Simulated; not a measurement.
Consider the ligand exchange at the Si–S bond: `CS[SiH3]` + `OC(O)=[Se]` → `OC(=[Se])O[SiH3]` + CH₃SH.

Gas-phase electronic energies from the program, PBE0-D4/def2-TZVP geometries. CBS: MP2 limit from def2 TZ/QZ plus the TZ coupled-cluster correction, frozen cores. This one scheme is used for every species. For Se outer-core shells are correlated without core-valence functions, which leaves a few kJ/mol of doubt a bond. Scalar relativity is left out up to krypton. Each species was taken in one conformer, which may not be the lowest.

```
           species  CCSD(T)/def2-TZVPP energy (Eh)
        `CS[SiH3]`                      -728.43966
      `OC(O)=[Se]`                     -2589.62354
`OC(=[Se])O[SiH3]`                     -2879.90969
             CH₃SH                      -438.16519
```

(1) Work out ΔE.

Largest T1 diagnostic among the species: 0.016.

## Answers

(1) ΔE = (-2879.90969) + (-438.16519) − (-728.43966) − (-2589.62354) = -0.01168 Eh = -30.7 kJ/mol. CCSD(T)/CBS gives -29.6 kJ/mol.

In def2-TZVPP, CCSD(T) changes the Hartree–Fock value by +3.9 kJ/mol (the triples alone add +1.1 kJ/mol) and MP2 changes it by +4.7 kJ/mol.

Wall times of runs on species here (6 to 9 atoms): PBE0-D4/def2-TZVPP single point (4 runs), 0.35 to 2.8 s each; CCSD(T)/def2-TZVPP single point (4 runs), 1.4 s to 3 min each. They ran on 2 to 4 threads of various Arm Neoverse and Intel Xeon processors. The hosts were shared, and the program was a development build.
